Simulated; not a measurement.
Results of a calculation; reference values are marked as such.
All-electron atom: Ra3+ in [Hg] 6p5. Code: a radial shooting solver on a logarithmic mesh with Libxc functionals. Model: scalar-relativistic Kohn-Sham, PBE, spin-polarised, spherical densities, finite nucleus; open shells are filled with parallel spins first (spin-orbit coupling, left out, can overturn this in heavy ions); Fermi nuclear charge, rms radius 5.7211 fm.

Normalised radial functions P(r) = r R(r), r in bohr:

```
   r/bohr * 5d up, o 6s up, + 6d up (the largest magnitude, 1.16, reaches the edge; | marks zero, & curves that meet)
0.0006707                             &o
0.0007808                             &o
0.0009163                             &o
 0.001067                             &o
 0.001252                             &o
 0.001457                             & o
  0.00171                             & o
 0.002007                             & o
 0.002336                             & o
 0.002742                             & o
 0.003192                             & o
 0.003745                             &  o
  0.00436                             &  o
 0.005117                             &  o
 0.006005                             &  o
 0.006991                             &  o
 0.008203                             & o
  0.00955                             & o
  0.01121                             & o
  0.01305                             &o
  0.01531                             &*
  0.01797                             &*
  0.02092                            o+*
  0.02455                           o |+*
  0.02858                          o  |+*
  0.03353                         o   |+ *
  0.03904                         o   |+  *
  0.04581                         o   | +  *
  0.05376                          o  | +    *
  0.06259                            o|  +    *
  0.07345                             |o +     *
   0.0855                             |  &      *
   0.1003                             |  + o    *
   0.1168                             |  +  o *
   0.1371                             | +  &
   0.1609                             +*o
   0.1873                         * o+|
   0.2198                   *   o  +  |
   0.2558                *    o   +   |
   0.3002              *       o +    |
   0.3495                 *       &   |
   0.4102                       *   + | o
   0.4813                             |+ *    o
   0.5603                             |   +       &
   0.6576                             |      +   o        *
   0.7655                             |     o +                *
   0.8983                          o  |      +                   *
    1.046                  o          |   +                    *
    1.227           o                +|                   *
     1.44       o               +     |              *
    1.677        o          +         |         *
    1.968            o  +             |    *
    2.291             +  o            |  *
    2.688             +       o       |*
    3.129               +         o   *
    3.672                  +        o *
    4.309                     +      o*
    5.017                        +    &
    5.887                           + &
    6.854                            +&
    8.043                             &
    9.363                             &
    10.99                             &
```

5d up: eigenvalue -93.660 eV, 2 radial nodes at r = 0.166, 0.461 bohr, <r> = 0.994 bohr, 90 % of the charge inside 1.46 bohr. 6s up: eigenvalue -58.664 eV, 5 radial nodes at r = 0.0166, 0.0678, 0.174, 0.387, 0.857 bohr, <r> = 1.65 bohr, 90 % of the charge inside 2.34 bohr. 6d up (empty): eigenvalue -20.396 eV, 3 radial nodes at r = 0.165, 0.448, 1.21 bohr, <r> = 2.82 bohr, 90 % of the charge inside 4.10 bohr.

Time and hardware: the run behind this needed 0.29 s (wall time) on one thread (processor not recorded).
